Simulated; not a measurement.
`C[Si](N)(N)N` + H₂S → `C[Si](N)(N)S` + NH₃  (ligand exchange at the Si–N bond)

Calculated with an electronic-structure code (gas phase, PBE0-D4/def2-TZVP geometries, no zero-point term in ΔE). CCSD(T)/CBS adds triple-zeta CCSD(T) − MP2 to the extrapolated MP2 energy (def2 sets, frozen cores). This one scheme is used for every species. Functionals use def2-TZVPP. B3LYP here is the variant with VWN-RPA as its local correlation; programs differ in this. HSE06 is defined as in plane-wave codes. One conformer a species, not always the lowest.

(1) Is it downhill or uphill in electronic energy at CCSD(T)/CBS, and by how much? (Best estimate.)

(2) What do these levels give: B3LYP-D4, PBE, r2SCAN, B3LYP, r2SCANh, HSE06, RPA@PBE/def2-TZVPP, HF/def2-SVP, CCSD(T)/def2-SVP, HF/def2-TZVPP, SCS-MP2/def2-TZVPP, HF/def2-QZVPP? (Estimate.)

Largest T1 diagnostic among the species: 0.010.

## Answers

(1) The program gave: Downhill: ΔE = -0.07 eV.

(2) Computed: B3LYP-D4 -0.06, PBE -0.14, r2SCAN -0.09, B3LYP -0.02, r2SCANh -0.09, HSE06 -0.11, RPA@PBE/def2-TZVPP 0.00, HF/def2-SVP 0.02, CCSD(T)/def2-SVP -0.04, HF/def2-TZVPP 0.05, SCS-MP2/def2-TZVPP -0.03, HF/def2-QZVPP 0.05 eV.

The D4 term adds −0.04 eV with B3LYP and −0.02 eV with PBE0; it sums over pairs of atoms, weighted by their polarisabilities, and B3LYP, whose exchange is more repulsive, gets the larger term. In def2-TZVPP, CCSD(T) changes the Hartree–Fock value by −0.08 eV (the triples alone add −0.03 eV) and MP2 changes it by −0.12 eV. Leaving LDA and LC-ωPBE aside and taking each functional with its dispersion term where it has one, the values, not all of them listed here, spread over 0.16 eV, from revPBE-D4 to CAM-B3LYP-D4. LDA lies +0.06 eV from PBE without D4.

Wall-clock times of runs on species here (3 to 14 atoms): revPBE-D4/def2-TZVPP single point (4 runs), 0.15 to 2.8 s each on 2 to 4 threads; B3LYP-D4/def2-TZVPP single point (4 runs), 0.25 to 5 s each on 2 to 4 threads; CCSD(T)/def2-QZVPP single point (2 runs), 8 to 10 s each on 2 threads; PBE0-D4/def2-TZVP vibrational analysis (4 runs), 2.9 s to 4.3 min each on 2 to 4 threads. They ran on various AMD EPYC, Arm Neoverse and Intel Xeon processors (where recorded). Some hosts were shared, and the program was a development build.
